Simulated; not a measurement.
Program: an electronic-structure code.

Input:

```yaml
crystal:
  periodic: [false, false, false]
  atoms:
    - { symbol: Al, position_ang: [-0.214018, -0.094243, -0.394445] }
    - { symbol: S, position_ang: [1.369353, 1.179607, -1.242526] }
    - { symbol: O, position_ang: [0.205616, -1.728323, -0.083906] }
    - { symbol: O, position_ang: [-1.848969, 0.404724, -0.23966] }
    - { symbol: H, position_ang: [0.719689, 0.82007, 1.603381] }
    - { symbol: H, position_ang: [0.194314, 0.429734, 2.017647] }
    - { symbol: H, position_ang: [2.246448, 0.135115, -1.219435] }
    - { symbol: H, position_ang: [-0.471041, -2.382129, 0.151421] }
    - { symbol: H, position_ang: [-2.201391, 1.235446, -0.592476] }
basis:
  gaussian: { orbitals: def2-SVP }
hamiltonian:
  xc: pbe
neb:
  order_check: false
  images: 5
  f_tol: 0.05
  max_iterations: 8
  final_atoms:
    - { symbol: Al, position_ang: [-0.56724625, -0.00858726, 0.4242483] }
    - { symbol: S, position_ang: [1.58022978, 1.10449305, -0.60632364] }
    - { symbol: O, position_ang: [0.30292095, -1.49742404, 0.01890858] }
    - { symbol: O, position_ang: [-1.88875185, 0.29689579, -0.65025705] }
    - { symbol: H, position_ang: [2.24363432, 1.04991046, 0.58366347] }
    - { symbol: H, position_ang: [-0.51468666, 0.51012895, 1.93091287] }
    - { symbol: H, position_ang: [1.49932913, -0.29655256, -0.6759449] }
    - { symbol: H, position_ang: [-0.13065463, -2.16961489, -0.53433346] }
    - { symbol: H, position_ang: [-2.52477378, 1.01075149, -0.49087318] }
  initial_path: idpp
  relax_end_points: true
```

Run as:

```bash
$ dft run input.yaml --threads 2 --pin off --max-ram 3072MiB --backend cpu --events-out ev --progress --plain --runs-dir out
```

Q: What happens when this is run?

A: The program refused the input.

```
Error: invalid value for `basis.gaussian`: such a run doesn't read neb.relax_end_points; remove what it names
```

The PBE/def2-SVP path search behind this (9 atoms in its input) lasted 0.03 s of wall time on 2 threads of Arm Neoverse V1. The host was shared with other jobs. The program was a development build.
